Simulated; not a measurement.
The numbers below are computed, except where a source is named.
Species: Fm4+. Configuration: [Rn] 5f10.

Code: a radial shooting solver on a logarithmic mesh with Libxc functionals. Model: Dirac Kohn-Sham, LDA (Slater exchange, Perdew-Wang correlation), spin-unpolarised, spherical densities, finite nucleus; open shells are shared between the two j in proportion to 2j + 1; Fermi nuclear charge, rms radius 5.89 fm (estimated from 0.836 A^(1/3) + 0.57 fm).

Energy parts (Ry):
part                        energy
total                  -69721.9655
kinetic                 89697.9312
electron-nucleus      -183706.0910
Hartree                 25370.4436
exchange-correlation    -1084.2494

Orbitals (lengths in bohr, moments of r in powers of bohr; <r^-3> diverges for s and p1/2):
1s1/2: occ. 2; eigenvalue (Ry) -10442.99; <r> 0.01202; <1/r> 143.3; small-component weight 1.55e-01
2s1/2: occ. 2; eigenvalue (Ry) -2018.059; <r> 0.04951; <1/r> 36.99; small-component weight 3.72e-02
2p1/2: occ. 2; eigenvalue (Ry) -1955.453; <r> 0.03952; <1/r> 37.08; small-component weight 3.75e-02
2p3/2: occ. 4; eigenvalue (Ry) -1526.227; <r> 0.05090; <r^-3> 48030; <1/r> 25.11; small-component weight 3.05e-02
3s1/2: occ. 2; eigenvalue (Ry) -525.1876; <r> 0.1295; <1/r> 13.31; small-component weight 1.29e-02
3p1/2: occ. 2; eigenvalue (Ry) -495.7499; <r> 0.1209; <1/r> 13.25; small-component weight 1.29e-02
3p3/2: occ. 4; eigenvalue (Ry) -394.7227; <r> 0.1412; <r^-3> 12360; <1/r> 10.07; small-component weight 1.08e-02
3d3/2: occ. 4; eigenvalue (Ry) -348.0726; <r> 0.1211; <r^-3> 2220; <1/r> 9.976; small-component weight 1.07e-02
3d5/2: occ. 6; eigenvalue (Ry) -328.6434; <r> 0.1270; <r^-3> 1619; <1/r> 9.395; small-component weight 1.03e-02
4s1/2: occ. 2; eigenvalue (Ry) -142.5326; <r> 0.2794; <1/r> 5.715; small-component weight 4.85e-03
4p1/2: occ. 2; eigenvalue (Ry) -128.7726; <r> 0.2761; <1/r> 5.615; small-component weight 4.75e-03
4p3/2: occ. 4; eigenvalue (Ry) -101.3260; <r> 0.3150; <r^-3> 3414; <1/r> 4.521; small-component weight 3.95e-03
4d3/2: occ. 4; eigenvalue (Ry) -79.49885; <r> 0.3085; <r^-3> 586.6; <1/r> 4.351; small-component weight 3.74e-03
4d5/2: occ. 6; eigenvalue (Ry) -74.62420; <r> 0.3197; <r^-3> 414.8; <1/r> 4.145; small-component weight 3.55e-03
4f5/2: occ. 6; eigenvalue (Ry) -45.83431; <r> 0.3022; <r^-3> 107.6; <1/r> 3.909; small-component weight 3.21e-03
4f7/2: occ. 8; eigenvalue (Ry) -44.47975; <r> 0.3075; <r^-3> 99.53; <1/r> 3.832; small-component weight 3.13e-03
5s1/2: occ. 2; eigenvalue (Ry) -35.48670; <r> 0.5669; <1/r> 2.602; small-component weight 1.69e-03
5p1/2: occ. 2; eigenvalue (Ry) -29.76955; <r> 0.5832; <1/r> 2.493; small-component weight 1.59e-03
5p3/2: occ. 4; eigenvalue (Ry) -22.59764; <r> 0.6645; <r^-3> 887.1; <1/r> 2.073; small-component weight 1.29e-03
5d3/2: occ. 4; eigenvalue (Ry) -14.19484; <r> 0.7248; <r^-3> 131.1; <1/r> 1.857; small-component weight 1.07e-03
5d5/2: occ. 6; eigenvalue (Ry) -13.12809; <r> 0.7523; <r^-3> 90.92; <1/r> 1.774; small-component weight 1.00e-03
5f5/2: occ. 4.28571; eigenvalue (Ry) -3.86913; <r> 1.013; <r^-3> 13.54; <1/r> 1.300; small-component weight 5.75e-04
5f7/2: occ. 5.71429; eigenvalue (Ry) -3.70656; <r> 1.039; <r^-3> 12.20; <1/r> 1.266; small-component weight 5.49e-04
6s1/2: occ. 2; eigenvalue (Ry) -7.71208; <r> 1.226; <1/r> 1.104; small-component weight 4.30e-04
6p1/2: occ. 2; eigenvalue (Ry) -5.93674; <r> 1.343; <1/r> 0.9944; small-component weight 3.55e-04
6p3/2: occ. 4; eigenvalue (Ry) -4.69755; <r> 1.569; <r^-3> 146.2; <1/r> 0.8237; small-component weight 2.60e-04

The highest occupied level is 5f7/2 at -50.430 eV. The density falls to 0.001 e/bohr^3 at r = 3.17 bohr. The electron density at the nucleus is 1.212e+07 e/bohr^3.

Run time: the calculation behind this needed 0.21 s (wall time) on one thread (processor not recorded).
